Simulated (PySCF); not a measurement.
Ionisation energy of Ds⁸⁸⁺ by level of theory

Ds⁸⁸⁺ [Ar] 3d4 [3d3/2^4, M_J = 0] → Ds⁸⁹⁺ [Ar] 3d3 [3d3/2^3, M_J = 3/2], as a difference of total energies. All numbers are calculated (PySCF 2.14, the two-component X2C-1e Hamiltonian, in an even-tempered Gaussian basis (14 s from 40 bohr⁻², ratio 2.8; 13 p from 52 bohr⁻², ratio 2.8; 8 d from 52 bohr⁻², ratio 2.8; 3 f from 170 bohr⁻², ratio 3)). Correlated levels: [Ne] frozen; the 58 highest virtual spinors dropped. "Screened" scales the spin-orbit matrix elements by Boettger's factors to mimic the two-electron term; Breit and QED terms are absent.

```tsv
method	ionisation energy (eV)
GHF (spin-free)	13256.4
GMP2 (spin-free)	13256.6
GHF (screened spin-orbit)	13517.6
GMP2 (screened spin-orbit)	13518.5
```

Breit and QED terms and the two-electron picture change are absent.

The spin-free rows relax to the high-spin LS determinant and lack the spin-orbit shift.

The labels give the starting determinants; with spin-orbit coupling the two ends relaxed to ⟨J²⟩ = 0.00, ⟨L²⟩ = 2.80, ⟨S²⟩ = 2.80 and ⟨J²⟩ = 3.75, ⟨L²⟩ = 7.69, ⟨S²⟩ = 2.37.

For comparison: 13500 ± 300 eV (theoretical estimate listed by NIST; NIST Atomic Spectra Database, ionization energies).
